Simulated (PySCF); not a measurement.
Results of a calculation; reference values are marked as such.
**Si2GeH8N2F**

Si2GeH8N2F is a small molecule (built as: Si site whose three back bonds go to NHSiH3, GeH3, F; end group NH), neutral, doublet. The structure, one conformer, was relaxed in the gas phase by PBE0-D3(BJ)/def2-SVP. No frequency run checks that it is a minimum.

SMILES: [NH][Si](F)([GeH3])N[SiH3]

```tsv
atom	x (Å)	y (Å)	z (Å)
Si1	-0.327	0.915	0.174
N2	0.853	-0.027	0.996
Si3	2.127	-1.009	0.318
Ge4	-1.857	-0.358	-1.137
F5	0.421	1.927	-0.868
N6	-1.277	1.713	1.391
H7	0.789	0.037	2.009
H8	2.080	-2.399	0.867
H9	3.486	-0.454	0.596
H10	1.897	-1.042	-1.155
H11	-2.843	0.550	-1.892
H12	-1.065	-1.188	-2.167
H13	-2.657	-1.320	-0.242
H14	-1.632	2.639	1.125
```

EPR values by unrestricted B3LYP, IGLO-III on F N Si, def2-TZVP-core on Ge, pcH-1 on H (-core: s and p functions uncontracted, three tight s functions added).

Q: Predict g and the largest hyperfine couplings. Where does the spin sit?

A: g = 2.0017, 2.0042, 2.0087. The spin sits on N6 (95 %, bonded to 1 Si + 1 H) by Mulliken populations.
```tsv
atom	isotope	isotropic (MHz)	dipolar, principal values (MHz)
N6	14N	25.4	-39.5, -38.8, 78.3
H14	1H	-54.3	-48.5, -7.9, 56.4
H12	1H	46.7	-1.4, -0.1, 1.4
F5	19F	21.7	-10.4, -9.0, 19.4
Si1	29Si	31.6	-5.1, 0.4, 4.7
Ge4	73Ge	-19.5	-6.5, 2.9, 3.5
```

Q: How do the isotropic couplings move with BHandHLYP?

A: N6 25.4 to 34.5 MHz, H14 -54.3 to -64.4 MHz, H12 46.7 to 35.6 MHz, F5 21.7 to 17.2 MHz.

Hyperfine couplings lack scalar relativity, which matters from Cu on.

The 2 runs behind this took 10 min in all, one thread each of Arm Neoverse V2 on a shared host, launched as `OMP_NUM_THREADS=1 python cluster_run.py task.json out`.
